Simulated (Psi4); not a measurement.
C$_{4}$H$_{10}$O, singlet, geometry from GFN2-xTB. Base run: PBE0/6-311++G** (Psi4 1.11).

Psi4 was given this input:
```
memory 2 GB

molecule mol {
0 1
C    -2.509527   -0.112710    0.133814
C    -1.182413   -0.055656   -0.612560
C     0.000062    0.001321    0.349161
C     1.334924    0.058770   -0.385253
O     2.370656    0.109114    0.573171
H    -2.551461   -0.994627    0.768849
H    -3.340932   -0.152860   -0.566055
H    -2.630918    0.766607    0.762201
H    -1.166251    0.825204   -1.258767
H    -1.086781   -0.936324   -1.252118
H    -0.078887    0.881797    0.988774
H     0.000498   -0.877845    0.995415
H     1.365873    0.949229   -1.031033
H     1.446147   -0.830124   -1.024318
H     3.219183    0.145687    0.120714
}

set {
  basis 6-311++g**
  reference rks
}

energy('pbe0')
print_variables()
```

The base run was repeated with changes; each row names its change, and settings that it needs were set with it.

```
change                                                   ΔE vs base (mEh)  basis functions  orbitals kept  dipole (D)  SCF cycles
-------------------------------------------------------  ----------------  ---------------  -------------  ----------  ----------
base                                                                0.000              180            180        1.65           8
s_tolerance = 1e-4 (with s_orthogonalization canonical)             0.071              180            178        1.65           8
s_tolerance = 1e-5 (with s_orthogonalization canonical)             0.000              180            180        1.65           8
s_orthogonalization = partialcholesky                               0.000              180            180        1.65           8
s_tolerance = 1e-2 (with s_orthogonalization canonical)               ___              180            ___         ___           8
s_orthogonalization = symmetric                                     0.000              180            180        1.65           8
puream = off                                                          ___              ___            ___        1.65           8
s_tolerance = 1e-6 (with s_orthogonalization canonical)             0.000              180            180        1.65           8
s_tolerance = 1e-3 (with s_orthogonalization canonical)             0.249              180            175        1.67           8
```

Q: What belongs in the gaps?

A: 
- s_tolerance = 1e-2 (with s_orthogonalization canonical), ΔE vs base (mEh): 3.484
- s_tolerance = 1e-2 (with s_orthogonalization canonical), orbitals kept: 160
- s_tolerance = 1e-2 (with s_orthogonalization canonical), dipole (D): 1.74
- puream = off, ΔE vs base (mEh): -2.025
- puream = off, basis functions: 185
- puream = off, orbitals kept: 185
